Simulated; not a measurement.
## Molecular dynamics of CH₇ClNOSi

Input file:

```yaml
crystal:
  periodic: [false, false, false]
  atoms:
    - { symbol: Si, position_ang: [0.153672, -0.003244, -0.044679] }
    - { symbol: H, position_ang: [0.194368, 0.029864, 1.466818] }
    - { symbol: "N", position_ang: [1.705172, 0.28136, -0.715566] }
    - { symbol: H, position_ang: [2.526117, -0.232828, -0.398319] }
    - { symbol: H, position_ang: [1.831607, 0.664384, -1.65062] }
    - { symbol: H, position_ang: [-0.784549, 1.004934, -0.632671] }
    - { symbol: O, position_ang: [-0.413795, -1.578247, -0.356402] }
    - { symbol: C, position_ang: [-1.445876, -2.122182, 0.42512] }
    - { symbol: H, position_ang: [-1.208714, -2.006759, 1.533103] }
    - { symbol: H, position_ang: [-2.415095, -1.609457, 0.268464] }
    - { symbol: H, position_ang: [-1.53212, -3.199443, 0.210059] }
    - { symbol: Cl, position_ang: [-0.670788, -1.18458, 3.401794] }
magnetization:
  spin_polarized: true
  initial_magnetization: 1
basis:
  gaussian: { orbitals: "6-31G*" }
hamiltonian:
  xc: pbe
  dispersion: d4
md:
  timestep: 0.5
  n_steps: 200
  ensemble: nve
  temperature: 100.0
  initial_velocities: maxwell_boltzmann
  seed: 3362
```

Run as:

```bash
$ dft run input.yaml --threads 4 --pin off --max-ram 5120MiB --backend cpu --events-out ev --progress --plain --runs-dir out
```

It starts at the highest image of a converged band, a first-order saddle point between two minima.

Output, in part (one step line in 4, the closing report, with atoms numbered from 0):

```
md step     0: t =     0.00 fs  T =   100.0 K  F+E_penalty+E_count = -25072.62525765 eV  E_kin = 0.129260 eV  conserved = -25072.49599765 eV  (135 SCF iters)
md step     4: t =     2.00 fs  T =    75.7 K  F+E_penalty+E_count = -25072.59327400 eV  E_kin = 0.097854 eV  conserved = -25072.49542046 eV  (34 SCF iters)
md step     8: t =     4.00 fs  T =    67.5 K  F+E_penalty+E_count = -25072.58292715 eV  E_kin = 0.087218 eV  conserved = -25072.49570897 eV  (34 SCF iters)
md step    12: t =     6.00 fs  T =    50.7 K  F+E_penalty+E_count = -25072.56113192 eV  E_kin = 0.065569 eV  conserved = -25072.49556297 eV  (36 SCF iters)
md step    16: t =     8.00 fs  T =    41.9 K  F+E_penalty+E_count = -25072.54954975 eV  E_kin = 0.054096 eV  conserved = -25072.49545414 eV  (34 SCF iters)
md step    20: t =    10.00 fs  T =    54.9 K  F+E_penalty+E_count = -25072.56669618 eV  E_kin = 0.070976 eV  conserved = -25072.49572039 eV  (42 SCF iters)
md step    24: t =    12.00 fs  T =    57.7 K  F+E_penalty+E_count = -25072.57009905 eV  E_kin = 0.074629 eV  conserved = -25072.49547029 eV  (34 SCF iters)
md step    28: t =    14.00 fs  T =    74.1 K  F+E_penalty+E_count = -25072.59157532 eV  E_kin = 0.095782 eV  conserved = -25072.49579344 eV  (40 SCF iters)
md step    32: t =    16.00 fs  T =    67.9 K  F+E_penalty+E_count = -25072.58336467 eV  E_kin = 0.087820 eV  conserved = -25072.49554477 eV  (34 SCF iters)
md step    36: t =    18.00 fs  T =    61.7 K  F+E_penalty+E_count = -25072.57549068 eV  E_kin = 0.079766 eV  conserved = -25072.49572451 eV  (35 SCF iters)
md step    40: t =    20.00 fs  T =    45.2 K  F+E_penalty+E_count = -25072.55382923 eV  E_kin = 0.058381 eV  conserved = -25072.49544841 eV  (33 SCF iters)
md step    44: t =    22.00 fs  T =    48.4 K  F+E_penalty+E_count = -25072.55823156 eV  E_kin = 0.062585 eV  conserved = -25072.49564706 eV  (35 SCF iters)
md step    48: t =    24.00 fs  T =    49.6 K  F+E_penalty+E_count = -25072.55976822 eV  E_kin = 0.064142 eV  conserved = -25072.49562669 eV  (35 SCF iters)
md step    52: t =    26.00 fs  T =    51.5 K  F+E_penalty+E_count = -25072.56202467 eV  E_kin = 0.066521 eV  conserved = -25072.49550386 eV  (34 SCF iters)
md step    56: t =    28.00 fs  T =    62.1 K  F+E_penalty+E_count = -25072.57611228 eV  E_kin = 0.080265 eV  conserved = -25072.49584745 eV  (40 SCF iters)
md step    60: t =    30.00 fs  T =    46.2 K  F+E_penalty+E_count = -25072.55512258 eV  E_kin = 0.059764 eV  conserved = -25072.49535881 eV  (35 SCF iters)
md step    64: t =    32.00 fs  T =    56.7 K  F+E_penalty+E_count = -25072.56917305 eV  E_kin = 0.073353 eV  conserved = -25072.49582006 eV  (34 SCF iters)
md step    68: t =    34.00 fs  T =    43.6 K  F+E_penalty+E_count = -25072.55191765 eV  E_kin = 0.056418 eV  conserved = -25072.49549990 eV  (34 SCF iters)
md step    72: t =    36.00 fs  T =    44.3 K  F+E_penalty+E_count = -25072.55274777 eV  E_kin = 0.057208 eV  conserved = -25072.49554010 eV  (34 SCF iters)
md step    76: t =    38.00 fs  T =    56.8 K  F+E_penalty+E_count = -25072.56906715 eV  E_kin = 0.073356 eV  conserved = -25072.49571133 eV  (34 SCF iters)
md step    80: t =    40.00 fs  T =    58.6 K  F+E_penalty+E_count = -25072.57124099 eV  E_kin = 0.075778 eV  conserved = -25072.49546336 eV  (34 SCF iters)
md step    84: t =    42.00 fs  T =    76.0 K  F+E_penalty+E_count = -25072.59401176 eV  E_kin = 0.098244 eV  conserved = -25072.49576753 eV  (34 SCF iters)
md step    88: t =    44.00 fs  T =    76.3 K  F+E_penalty+E_count = -25072.59412711 eV  E_kin = 0.098623 eV  conserved = -25072.49550366 eV  (33 SCF iters)
md step    92: t =    46.00 fs  T =    83.6 K  F+E_penalty+E_count = -25072.60378420 eV  E_kin = 0.108008 eV  conserved = -25072.49577619 eV  (39 SCF iters)
md step    96: t =    48.00 fs  T =    72.8 K  F+E_penalty+E_count = -25072.58961670 eV  E_kin = 0.094104 eV  conserved = -25072.49551260 eV  (32 SCF iters)
md step   100: t =    50.00 fs  T =    71.4 K  F+E_penalty+E_count = -25072.58798520 eV  E_kin = 0.092347 eV  conserved = -25072.49563770 eV  (32 SCF iters)
md step   104: t =    52.00 fs  T =    70.2 K  F+E_penalty+E_count = -25072.58624620 eV  E_kin = 0.090704 eV  conserved = -25072.49554209 eV  (32 SCF iters)
md step   108: t =    54.00 fs  T =    82.0 K  F+E_penalty+E_count = -25072.60149837 eV  E_kin = 0.105974 eV  conserved = -25072.49552448 eV  (32 SCF iters)
md step   112: t =    56.00 fs  T =   102.7 K  F+E_penalty+E_count = -25072.62846997 eV  E_kin = 0.132687 eV  conserved = -25072.49578337 eV  (37 SCF iters)
md step   116: t =    58.00 fs  T =   105.2 K  F+E_penalty+E_count = -25072.63145641 eV  E_kin = 0.136033 eV  conserved = -25072.49542376 eV  (30 SCF iters)
md step   120: t =    60.00 fs  T =   124.2 K  F+E_penalty+E_count = -25072.65646522 eV  E_kin = 0.160583 eV  conserved = -25072.49588258 eV  (36 SCF iters)
md step   124: t =    62.00 fs  T =   109.8 K  F+E_penalty+E_count = -25072.63740191 eV  E_kin = 0.141928 eV  conserved = -25072.49547424 eV  (31 SCF iters)
md step   128: t =    64.00 fs  T =   107.3 K  F+E_penalty+E_count = -25072.63441087 eV  E_kin = 0.138723 eV  conserved = -25072.49568738 eV  (30 SCF iters)
md step   132: t =    66.00 fs  T =    98.2 K  F+E_penalty+E_count = -25072.62254207 eV  E_kin = 0.126966 eV  conserved = -25072.49557641 eV  (29 SCF iters)
md step   136: t =    68.00 fs  T =    96.2 K  F+E_penalty+E_count = -25072.61976884 eV  E_kin = 0.124307 eV  conserved = -25072.49546161 eV  (30 SCF iters)
md step   140: t =    70.00 fs  T =   113.8 K  F+E_penalty+E_count = -25072.64283622 eV  E_kin = 0.147061 eV  conserved = -25072.49577508 eV  (35 SCF iters)
md step   144: t =    72.00 fs  T =   115.0 K  F+E_penalty+E_count = -25072.64409419 eV  E_kin = 0.148651 eV  conserved = -25072.49544297 eV  (29 SCF iters)
md step   148: t =    74.00 fs  T =   130.6 K  F+E_penalty+E_count = -25072.66457273 eV  E_kin = 0.168752 eV  conserved = -25072.49582046 eV  (35 SCF iters)
md step   152: t =    76.00 fs  T =   122.8 K  F+E_penalty+E_count = -25072.65424005 eV  E_kin = 0.158725 eV  conserved = -25072.49551505 eV  (27 SCF iters)
md step   156: t =    78.00 fs  T =   119.2 K  F+E_penalty+E_count = -25072.64986606 eV  E_kin = 0.154122 eV  conserved = -25072.49574436 eV  (28 SCF iters)
md step   160: t =    80.00 fs  T =   101.2 K  F+E_penalty+E_count = -25072.62628337 eV  E_kin = 0.130767 eV  conserved = -25072.49551665 eV  (28 SCF iters)
md step   164: t =    82.00 fs  T =    96.6 K  F+E_penalty+E_count = -25072.62039322 eV  E_kin = 0.124841 eV  conserved = -25072.49555177 eV  (28 SCF iters)
md step   168: t =    84.00 fs  T =   101.6 K  F+E_penalty+E_count = -25072.62698698 eV  E_kin = 0.131318 eV  conserved = -25072.49566900 eV  (28 SCF iters)
md step   172: t =    86.00 fs  T =   103.7 K  F+E_penalty+E_count = -25072.62956242 eV  E_kin = 0.134080 eV  conserved = -25072.49548265 eV  (28 SCF iters)
md step   176: t =    88.00 fs  T =   118.1 K  F+E_penalty+E_count = -25072.64844649 eV  E_kin = 0.152641 eV  conserved = -25072.49580581 eV  (34 SCF iters)
md step   180: t =    90.00 fs  T =   111.2 K  F+E_penalty+E_count = -25072.63913641 eV  E_kin = 0.143705 eV  conserved = -25072.49543124 eV  (28 SCF iters)
md step   184: t =    92.00 fs  T =   119.5 K  F+E_penalty+E_count = -25072.65032259 eV  E_kin = 0.154477 eV  conserved = -25072.49584604 eV  (33 SCF iters)
md step   188: t =    94.00 fs  T =   102.1 K  F+E_penalty+E_count = -25072.62741146 eV  E_kin = 0.131965 eV  conserved = -25072.49544603 eV  (28 SCF iters)
md step   192: t =    96.00 fs  T =   103.3 K  F+E_penalty+E_count = -25072.62913371 eV  E_kin = 0.133531 eV  conserved = -25072.49560305 eV  (27 SCF iters)
md step   196: t =    98.00 fs  T =   110.1 K  F+E_penalty+E_count = -25072.63794044 eV  E_kin = 0.142295 eV  conserved = -25072.49564533 eV  (28 SCF iters)
md step   200: t =   100.00 fs  T =   115.8 K  F+E_penalty+E_count = -25072.64511784 eV  E_kin = 0.149663 eV  conserved = -25072.49545453 eV  (69 SCF iters)
Total energy: -25072.64515406 eV, -921.4027145625 hartree
Atom 0 at     0.115855     0.089991    -0.286902 Å, force    -0.361959     0.169083     0.042553 eV/Å
Atom 1 at    -0.237423     0.791211     0.981361 Å, force     0.030471    -0.073225     0.055217 eV/Å
Atom 2 at     1.778191     0.265263    -0.648785 Å, force     0.373746    -0.226841     1.051491 eV/Å
Atom 3 at     2.504812    -0.057790     0.016872 Å, force    -0.494364     0.267037    -0.431719 eV/Å
Atom 4 at     2.096495     0.207588    -1.598959 Å, force     0.240986    -0.104058    -0.660526 eV/Å
Atom 5 at    -0.659433     0.630033    -1.445733 Å, force     0.058153     0.029349    -0.081909 eV/Å
Atom 6 at    -0.372268    -1.547671    -0.097889 Å, force    -0.456023    -0.229091     0.181322 eV/Å
Atom 7 at    -1.439949    -1.963474     0.682435 Å, force     0.369331     0.421584    -0.409174 eV/Å
Atom 8 at    -1.113035    -1.788497     1.846826 Å, force    -0.214408     0.197042    -0.018556 eV/Å
Atom 9 at    -2.416656    -1.434805     0.550322 Å, force     0.453548    -0.075274     0.045544 eV/Å
Atom 10 at    -1.521058    -3.049417     0.677415 Å, force    -0.130603    -0.453881    -0.229033 eV/Å
Atom 11 at    -0.691625    -1.338071     3.356878 Å, force     0.131124     0.078275     0.454790 eV/Å
Dipole moment:     0.166114    -0.004434    -0.866871 e Å
```

The run went to its last step. The conserved energy stayed within 0.058 meV per atom of its start (net change 0.045 meV per atom), so the integration is sound. A run of 0.1 ps of so small a system gives no equilibrium averages.

Between its relaxed ends the band would form H2–Cl12. These pairs go: H2–Cl12 2.44 → 3.22 Å. In the last frame they stand as before the step (other bonds may differ from the relaxed reactants and products). It ends as one piece, CH7ClNOSi. Pairs count as bonded within 1.25 times the sum of covalent radii (0.12 Å more for H–H).

Last frame:

```xyz
12
Properties=species:S:1:pos:R:3
Si 0.116 0.090 -0.287
H -0.237 0.791 0.981
N 1.778 0.265 -0.649
H 2.505 -0.058 0.017
H 2.096 0.208 -1.599
H -0.659 0.630 -1.446
O -0.372 -1.548 -0.098
C -1.440 -1.964 0.682
H -1.113 -1.788 1.847
H -2.417 -1.435 0.550
H -1.521 -3.049 0.677
Cl -0.692 -1.338 3.357
```

The run took 6.6 min on 4 threads of Arm Neoverse V1, on a shared host, peak memory 0.2 GiB.
